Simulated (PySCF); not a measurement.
PySCF job for CH10OSi4, SMILES [SiH3][Si@@H]1[SiH2]CO[SiH2]1, CAM-B3LYP/def2-TZVP. Geometry optimised at PBE0-D3(BJ)/def2-SVP. The structure was generated by enumeration; whether it is a known compound was not checked. The values are those of a single conformer.

```python
import numpy as np
from pyscf import gto, scf, dft, lo
from pyscf.data import radii

mol = gto.M(
    atom='''
    Si    2.72189427    0.34601931    0.32373887
    Si    0.60388686    0.70307009   -0.59225339
    Si   -1.01822747    1.08059021    1.06552903
    C    -2.29934822   -0.26157956    0.54744064
    O    -1.63605899   -1.41465609    0.07201652
    Si   -0.48352764   -1.31528848   -1.14938902
    H     3.25922363    1.59171633    0.95257685
    H     3.69003543   -0.12133851   -0.71588328
    H     2.59376296   -0.71040405    1.37431869
    H     0.59039082    1.72307585   -1.68639981
    H    -0.46612069    0.75775399    2.41775670
    H    -1.62523173    2.44686737    1.09370102
    H    -2.98662256    0.15605164   -0.21462429
    H    -2.92426897   -0.55569561    1.40641795
    H    -1.12724415   -1.25312233   -2.50073024
    H     0.34427190   -2.54965465   -1.05466632
    ''',
    basis='def2-TZVP',
    charge=0,
    spin=0,
    max_memory=1600,
    verbose=4,
)
mf = dft.RKS(mol, xc='cam-b3lyp').density_fit(auxbasis='def2-universal-jkfit')
mf.grids.level = 3
mf.conv_tol = 1e-10
mf.max_cycle = 100
mf.kernel()
mf.analyze()

# [left out here: the lines that compute and print the populations, bond orders and multipoles]
```

Program output:

```
[...]
pop of  0 Si 2s           1.99963
pop of  0 Si 3s           1.10377
pop of  0 Si 4s           0.00271
pop of  0 Si 5s           0.00020
pop of  0 Si 2px          1.99983
pop of  0 Si 2py          1.99983
pop of  0 Si 2pz          1.99983
pop of  0 Si 3px          0.86893
pop of  0 Si 3py          0.84555
pop of  0 Si 3pz          0.84897
pop of  0 Si 4px          0.00738
pop of  0 Si 4py          0.00804
pop of  0 Si 4pz          0.00805
pop of  0 Si 5px          0.00037
pop of  0 Si 5py          0.00061
pop of  0 Si 5pz          0.00055
pop of  0 Si 6px          0.00005
pop of  0 Si 6py          0.00007
pop of  0 Si 6pz          0.00007
pop of  0 Si 3dxy         0.00293
pop of  0 Si 3dyz         0.00871
pop of  0 Si 3dz^2        0.00234
pop of  0 Si 3dxz         0.00756
pop of  0 Si 3dx2-y2      0.00736
pop of  0 Si 4dxy         0.00141
pop of  0 Si 4dyz         0.00202
pop of  0 Si 4dz^2        0.00041
pop of  0 Si 4dxz         0.00178
pop of  0 Si 4dx2-y2      0.00112
pop of  0 Si 4f-3         0.00011
pop of  0 Si 4f-2         0.00049
pop of  0 Si 4f-1         0.00027
pop of  0 Si 4f+0         0.00007
pop of  0 Si 4f+1         0.00025
pop of  0 Si 4f+2         0.00130
pop of  0 Si 4f+3         0.00039
pop of  1 Si 1s           1.99999
pop of  1 Si 2s           1.99964
pop of  1 Si 3s           1.14452
pop of  1 Si 4s           0.00152
pop of  1 Si 5s           0.00025
pop of  1 Si 2px          1.99983
pop of  1 Si 2py          1.99983
pop of  1 Si 2pz          1.99983
pop of  1 Si 3px          0.95170
pop of  1 Si 3py          0.94796
pop of  1 Si 3pz          0.93511
pop of  1 Si 4px          0.00560
pop of  1 Si 4py          0.00436
pop of  1 Si 4pz          0.00433
pop of  1 Si 5px          0.00028
pop of  1 Si 5py          0.00031
pop of  1 Si 5pz          0.00031
pop of  1 Si 6px          0.00003
pop of  1 Si 6py          0.00004
pop of  1 Si 6pz          0.00005
pop of  1 Si 3dxy         0.00345
pop of  1 Si 3dyz         0.00560
pop of  1 Si 3dz^2        0.00384
pop of  1 Si 3dxz         0.00766
pop of  1 Si 3dx2-y2      0.00609
pop of  1 Si 4dxy         0.00085
pop of  1 Si 4dyz         0.00218
pop of  1 Si 4dz^2        0.00069
pop of  1 Si 4dxz         0.00089
pop of  1 Si 4dx2-y2      0.00155
pop of  1 Si 4f-3         0.00023
pop of  1 Si 4f-2         0.00042
pop of  1 Si 4f-1         0.00056
pop of  1 Si 4f+0         0.00019
pop of  1 Si 4f+1         0.00030
pop of  1 Si 4f+2         0.00151
pop of  1 Si 4f+3         0.00059
pop of  2 Si 1s           1.99999
pop of  2 Si 2s           1.99963
pop of  2 Si 3s           1.09459
pop of  2 Si 4s           0.00247
pop of  2 Si 5s           0.00023
pop of  2 Si 2px          1.99983
pop of  2 Si 2py          1.99983
pop of  2 Si 2pz          1.99983
pop of  2 Si 3px          0.80883
pop of  2 Si 3py          0.78442
pop of  2 Si 3pz          0.85615
pop of  2 Si 4px          0.00578
pop of  2 Si 4py          0.00767
pop of  2 Si 4pz          0.00681
pop of  2 Si 5px          0.00065
pop of  2 Si 5py          0.00086
pop of  2 Si 5pz          0.00041
pop of  2 Si 6px          0.00007
pop of  2 Si 6py          0.00008
pop of  2 Si 6pz          0.00006
pop of  2 Si 3dxy         0.00691
pop of  2 Si 3dyz         0.00299
pop of  2 Si 3dz^2        0.00507
pop of  2 Si 3dxz         0.00982
pop of  2 Si 3dx2-y2      0.00413
pop of  2 Si 4dxy         0.00195
pop of  2 Si 4dyz         0.00041
pop of  2 Si 4dz^2        0.00270
pop of  2 Si 4dxz         0.00124
pop of  2 Si 4dx2-y2      0.00134
pop of  2 Si 4f-3         0.00035
pop of  2 Si 4f-2         0.00014
pop of  2 Si 4f-1         0.00040
pop of  2 Si 4f+0         0.00035
pop of  2 Si 4f+1         0.00086
pop of  2 Si 4f+2         0.00023
pop of  2 Si 4f+3         0.00067
pop of  3 C 1s            1.99989
pop of  3 C 2s            1.03761
pop of  3 C 3s            0.00217
pop of  3 C 4s            0.00192
pop of  3 C 5s            0.00020
pop of  3 C 2px           1.09313
pop of  3 C 2py           0.94001
pop of  3 C 2pz           1.10538
pop of  3 C 3px           0.00266
pop of  3 C 3py           0.00447
pop of  3 C 3pz           0.00210
pop of  3 C 4px           0.00034
pop of  3 C 4py           0.00089
pop of  3 C 4pz           0.00059
pop of  3 C 3dxy          0.00336
pop of  3 C 3dyz          0.00222
pop of  3 C 3dz^2         0.00201
pop of  3 C 3dxz          0.00183
pop of  3 C 3dx2-y2       0.00208
pop of  3 C 4dxy          0.00023
pop of  3 C 4dyz          0.00030
pop of  3 C 4dz^2         0.00024
pop of  3 C 4dxz          0.00040
pop of  3 C 4dx2-y2       0.00045
pop of  3 C 4f-3          0.00013
pop of  3 C 4f-2          0.00094
pop of  3 C 4f-1          0.00003
pop of  3 C 4f+0          0.00006
pop of  3 C 4f+1          0.00058
pop of  3 C 4f+2          0.00009
pop of  3 C 4f+3          0.00026
pop of  4 O 1s            1.99995
pop of  4 O 2s            1.61727
pop of  4 O 3s            0.00266
pop of  4 O 4s            0.00080
pop of  4 O 5s            0.00008
pop of  4 O 2px           1.67249
pop of  4 O 2py           1.58780
pop of  4 O 2pz           1.70498
pop of  4 O 3px           0.00551
pop of  4 O 3py           0.00444
pop of  4 O 3pz           0.00539
pop of  4 O 4px           0.00069
pop of  4 O 4py           0.00022
pop of  4 O 4pz           0.00087
pop of  4 O 3dxy          0.00188
pop of  4 O 3dyz          0.00171
pop of  4 O 3dz^2         0.00165
pop of  4 O 3dxz          0.00257
pop of  4 O 3dx2-y2       0.00200
pop of  4 O 4dxy          0.00011
pop of  4 O 4dyz          0.00015
pop of  4 O 4dz^2         0.00023
pop of  4 O 4dxz          0.00043
pop of  4 O 4dx2-y2       0.00020
pop of  4 O 4f-3          0.00003
pop of  4 O 4f-2          0.00018
pop of  4 O 4f-1          0.00002
pop of  4 O 4f+0          0.00010
pop of  4 O 4f+1          0.00026
pop of  4 O 4f+2          0.00021
pop of  4 O 4f+3          0.00012
pop of  5 Si 1s           1.99999
pop of  5 Si 2s           1.99964
pop of  5 Si 3s           1.04793
pop of  5 Si 4s           0.00380
pop of  5 Si 5s           0.00032
pop of  5 Si 2px          1.99984
pop of  5 Si 2py          1.99984
pop of  5 Si 2pz          1.99984
pop of  5 Si 3px          0.66315
pop of  5 Si 3py          0.86338
pop of  5 Si 3pz          0.66945
pop of  5 Si 4px          0.00864
pop of  5 Si 4py          0.00845
pop of  5 Si 4pz          0.01019
pop of  5 Si 5px          0.00120
pop of  5 Si 5py          0.00040
pop of  5 Si 5pz          0.00122
pop of  5 Si 6px          0.00010
pop of  5 Si 6py          0.00006
pop of  5 Si 6pz          0.00012
pop of  5 Si 3dxy         0.01257
pop of  5 Si 3dyz         0.00490
pop of  5 Si 3dz^2        0.01905
pop of  5 Si 3dxz         0.00753
pop of  5 Si 3dx2-y2      0.00528
pop of  5 Si 4dxy         0.00239
pop of  5 Si 4dyz         0.00054
pop of  5 Si 4dz^2        0.00260
pop of  5 Si 4dxz         0.00264
pop of  5 Si 4dx2-y2      0.00153
pop of  5 Si 4f-3         0.00016
pop of  5 Si 4f-2         0.00027
pop of  5 Si 4f-1         0.00009
pop of  5 Si 4f+0         0.00102
pop of  5 Si 4f+1         0.00108
pop of  5 Si 4f+2         0.00011
pop of  5 Si 4f+3         0.00073
pop of  6 H 1s            1.07578
pop of  6 H 2s            0.00254
pop of  6 H 3s            0.00047
pop of  6 H 2px           0.00052
pop of  6 H 2py           0.00256
pop of  6 H 2pz           0.00069
pop of  7 H 1s            1.07637
pop of  7 H 2s            0.00250
pop of  7 H 3s            0.00048
pop of  7 H 2px           0.00159
pop of  7 H 2py           0.00039
pop of  7 H 2pz           0.00178
pop of  8 H 1s            1.07433
pop of  8 H 2s            0.00252
pop of  8 H 3s            0.00051
pop of  8 H 2px           0.00003
pop of  8 H 2py           0.00188
pop of  8 H 2pz           0.00188
pop of  9 H 1s            1.05286
pop of  9 H 2s            0.00246
pop of  9 H 3s            0.00026
pop of  9 H 2px           0.00005
pop of  9 H 2py           0.00138
pop of  9 H 2pz           0.00155
pop of  10 H 1s           1.08316
pop of  10 H 2s           0.00252
pop of  10 H 3s           0.00048
pop of  10 H 2px          0.00047
pop of  10 H 2py          0.00024
pop of  10 H 2pz          0.00292
pop of  11 H 1s           1.07901
pop of  11 H 2s           0.00253
pop of  11 H 3s           0.00045
pop of  11 H 2px          0.00061
pop of  11 H 2py          0.00300
pop of  11 H 2pz          0.00004
pop of  12 H 1s           0.89286
pop of  12 H 2s           0.00386
pop of  12 H 3s           0.00244
pop of  12 H 2px          0.00049
pop of  12 H 2py          0.00019
pop of  12 H 2pz          0.00054
pop of  13 H 1s           0.86682
pop of  13 H 2s           0.00422
pop of  13 H 3s           0.00255
pop of  13 H 2px          0.00032
pop of  13 H 2py          0.00024
pop of  13 H 2pz          0.00050
pop of  14 H 1s           1.10658
pop of  14 H 2s           0.00300
pop of  14 H 3s           0.00120
pop of  14 H 2px          0.00122
pop of  14 H 2py          0.00006
pop of  14 H 2pz          0.00333
pop of  15 H 1s           1.08647
pop of  15 H 2s           0.00293
pop of  15 H 3s           0.00060
pop of  15 H 2px          0.00119
pop of  15 H 2py          0.00300
pop of  15 H 2pz          0.00014
 [note: PySCF takes these on meta-Lowdin orbitals]
 ** Mulliken atomic charges  **
charge of    0Si =      0.26706
charge of    1Si =     -0.03208
charge of    2Si =      0.39225
charge of    3C =     -0.20655
charge of    4O =     -0.61504
charge of    5Si =      0.65994
charge of    6H =     -0.08256
charge of    7H =     -0.08312
charge of    8H =     -0.08116
charge of    9H =     -0.05856
charge of   10H =     -0.08980
charge of   11H =     -0.08564
charge of   12H =      0.09962
charge of   13H =      0.12536
charge of   14H =     -0.11538
charge of   15H =     -0.09433
Dipole moment(X, Y, Z, Debye): -0.23218,  0.97261, -0.28418
Mulliken charges [ 0.1089 -0.0445  0.166  -0.1662 -0.3669  0.3426 -0.0344 -0.035  -0.0297
 -0.0184 -0.0314 -0.0351  0.1183  0.1244 -0.0555 -0.0429] spin [0. 0. 0. 0. 0. 0. 0. 0. 0. 0. 0. 0. 0. 0. 0. 0.]
lowdin charges [ 0.1194 -0.0046  0.1999 -0.4694  0.0501  0.1121 -0.036  -0.0365 -0.0305
 -0.0182 -0.0275 -0.0313  0.1225  0.128  -0.0428 -0.0353] spin [0. 0. 0. 0. 0. 0. 0. 0. 0. 0. 0. 0. 0. 0. 0. 0.]
meta_lowdin charges [ 0.2671 -0.0321  0.3922 -0.2066 -0.615   0.6599 -0.0826 -0.0831 -0.0812
 -0.0586 -0.0898 -0.0856  0.0996  0.1254 -0.1154 -0.0943] spin [0. 0. 0. 0. 0. 0. 0. 0. 0. 0. 0. 0. 0. 0. 0. 0.]
IAO charges [ 0.3635 -0.03    0.4987 -0.3062 -0.6499  0.7682 -0.112  -0.1124 -0.1112
 -0.0825 -0.1176 -0.1142  0.1256  0.1543 -0.1489 -0.1254] spin [0. 0. 0. 0. 0. 0. 0. 0. 0. 0. 0. 0. 0. 0. 0. 0.]
bond order Si1-Si2: Mayer 0.952, Wiberg (Lowdin) 1.150
bond order Si2-Si3: Mayer 0.936, Wiberg (Lowdin) 1.053
bond order Si2-C4: Mayer 0.011, Wiberg (Lowdin) 0.109
bond order Si3-C4: Mayer 0.949, Wiberg (Lowdin) 1.118
bond order Si3-O5: Mayer 0.027, Wiberg (Lowdin) 0.128
bond order C4-O5: Mayer 0.938, Wiberg (Lowdin) 1.496
bond order Si2-Si6: Mayer 0.921, Wiberg (Lowdin) 1.038
bond order Si3-Si6: Mayer 0.027, Wiberg (Lowdin) 0.165
bond order C4-Si6: Mayer 0.035, Wiberg (Lowdin) 0.205
bond order O5-Si6: Mayer 1.108, Wiberg (Lowdin) 1.498
bond order Si1-H7: Mayer 0.952, Wiberg (Lowdin) 0.960
bond order Si1-H8: Mayer 0.952, Wiberg (Lowdin) 0.960
bond order Si1-H9: Mayer 0.950, Wiberg (Lowdin) 0.955
bond order Si2-H10: Mayer 0.940, Wiberg (Lowdin) 0.907
bond order Si3-H11: Mayer 0.953, Wiberg (Lowdin) 0.924
bond order Si3-H12: Mayer 0.945, Wiberg (Lowdin) 0.931
bond order C4-H13: Mayer 0.952, Wiberg (Lowdin) 0.885
bond order C4-H14: Mayer 0.951, Wiberg (Lowdin) 0.886
bond order Si6-H15: Mayer 0.925, Wiberg (Lowdin) 0.937
bond order Si6-H16: Mayer 0.946, Wiberg (Lowdin) 0.941
dipole / D [-0.2322  0.9726 -0.2842] traceless quadrupole (Buckingham) / D A [[ 2.476  -3.3484 -1.8156]
 [-3.3484 -3.5567  0.4537]
 [-1.8156  0.4537  1.0807]]
ESP charges [ 0.0754  0.0724  0.2071 -0.164  -0.3204  0.3355 -0.0355 -0.0375 -0.0309
 -0.0565 -0.0575 -0.0783  0.11    0.1234 -0.0803 -0.0628]
```

The calculation finished and met its thresholds.

Cost: roughly 60 core-seconds.
